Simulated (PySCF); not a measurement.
NbO (SMILES [O]=[Nb]), quartet (typed; the unrestricted solution is spin-contaminated), at a GFN2-xTB geometry (such geometries of metal compounds can be far from the true shape) (core potentials on Nb); HF/def2-SVP in PySCF.

Starting point, a job that works:

Here is a job for PySCF.
```python
from pyscf import gto, scf

mol = gto.Mole()
mol.atom = '''
    Nb   -0.000000   -0.000000   -0.280781
    O     0.000000    0.000000    1.439000
'''
mol.basis = 'def2-svp'
mol.ecp = {'Nb': 'def2-svp'}
mol.charge = 0
mol.spin = 3
mol.verbose = 5
mol.build()

mf = scf.UHF(mol)
mf.kernel()
```

It converges to -131.15479 Eh.

Edit:
```diff
 mol.atom = '''
-    Nb   -0.000000   -0.000000   -0.280781
-    O     0.000000    0.000000    1.439000
+Nb    0.00000000    0.00000000    0.92306600
+O     0.00000000    0.00000000    1.43900022
 '''
```

Question: What does the program do after this edit?

Answer: Atom 1 was placed far too close to atom 2. The run ends without an error, but with the wrong result: -107.09409 Eh against -131.15479 Eh for the correct input (24.06 Eh). Signs: nuclear repulsion 106.67 Eh in place of 32.00 Eh; <S^2> 3.76 in place of 3.88.

Edit:
```diff
 mol.charge = 0
-mol.spin = 3
+mol.spin = 5
 mol.build()
```

Question: What happens when this is run?

Answer: The spin was typed as 5, another state of the same parity. The run ends without an error, but with the wrong result: -131.04421 Eh against -131.15479 Eh for the correct input (69.4 kcal/mol). Signs: electrons (alpha, beta) 13, 8 in place of 12, 9; <S^2> 8.76 in place of 3.88.

Edit:
```diff
 mol.spin = 3
+mol.max_memory = 4
 mol.build()
```

Question: Predict the outcome of the edited job.

Answer: max_memory was typed in GB, but PySCF reads MB. The program accepts it and gives the same energy as the correct input, -131.15479 Eh, so here the slip does no harm.

Edit:
```diff
 mol.atom = '''
-    Nb   -0.000000   -0.000000   -0.280781
-    O     0.000000    0.000000    1.439000
+Nb   -0.00000000   -0.00000000   -0.28078053
+Nb   -0.00000000   -0.00000000   -0.28078053
+O     0.00000000    0.00000000    1.43900022
 '''
```

Question: Predict the outcome of the edited job.

Answer: The line of atom 1 was pasted twice. The program stops before any SCF cycle: `RuntimeError: Electron number 34 and spin 3 are not consistent`.
